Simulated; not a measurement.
Reactions of `[SiH3][SiH2][SiH2][GeH2][SiH2][GeH3]`.

Program: an electronic-structure code. Geometries: PBE0-D4/def2-TZVP. ΔE: electronic, gas phase. CCSD(T)/CBS adds triple-zeta CCSD(T) − MP2 to the extrapolated MP2 energy (def2 sets, frozen cores). This one scheme is used for every species. For Ge outer-core shells are correlated without core-valence functions, which leaves a few kJ/mol of doubt a bond. Scalar relativity is left out up to krypton. One conformer a species, not always the lowest.

(1) Order these by ΔE at CCSD(T)/CBS, lowest first. (Best estimate.)
A. `[SiH3][SiH2][SiH2][GeH2][SiH2][GeH3]` + GeH₄ → `[SiH3][SiH2][SiH2][GeH3]` + `[GeH3][SiH2][GeH3]`
B. `[SiH3][SiH2][SiH2][GeH2][SiH2][GeH3]` + CH₃OH → `CO[SiH3]` + `[SiH3][SiH2][GeH2][SiH2][GeH3]`
C. `[SiH3][SiH2][SiH2][GeH2][SiH2][GeH3]` + `Cl[SiH2][NH][GeH3]` → `[SiH3][SiH2]N[SiH2]Cl` + `[GeH3][SiH2][GeH2][SiH2][GeH3]`
D. `[SiH3][SiH2][SiH2][GeH2][SiH2][GeH3]` + `[NH2][Zn][OH]` → `[NH2][Zn][O][SiH3]` + `[SiH3][SiH2][GeH2][SiH2][GeH3]`
E. `[SiH3][SiH2][SiH2][GeH2][SiH2][GeH3]` + `[SiH3][SiH3]` → `[SiH3][SiH2][GeH2][SiH2][GeH3]` + `[SiH3][SiH2][SiH3]`
F. `[SiH3][SiH2][SiH2][GeH2][SiH2][GeH3]` + HCl → `Cl[SiH2][GeH3]` + `[SiH3][SiH2][SiH2][GeH3]`

Largest T1 diagnostic: 0.017, for `[NH2][Zn][OH]`.

Answers

(1) D (-1.02 eV), B (-0.78 eV), F (-0.57 eV), C (-0.47 eV), E (+0.03 eV), A (+0.12 eV).

Wall-clock times of runs on species here (2 to 20 atoms): PBE0-D4/def2-TZVP relaxation (16 runs), 0.65 s to 2.1 min each on 2 to 8 threads, plus one NVIDIA H100 GPU for 3 of the runs; PBE0-D4/def2-TZVP vibrational analysis (13 runs), 1.5 s to 6.3 min each on 2 to 8 threads. They ran on various AMD EPYC, Arm Neoverse and Intel Xeon processors (where recorded). Some hosts and some GPUs were shared with other jobs. The program was a development build.
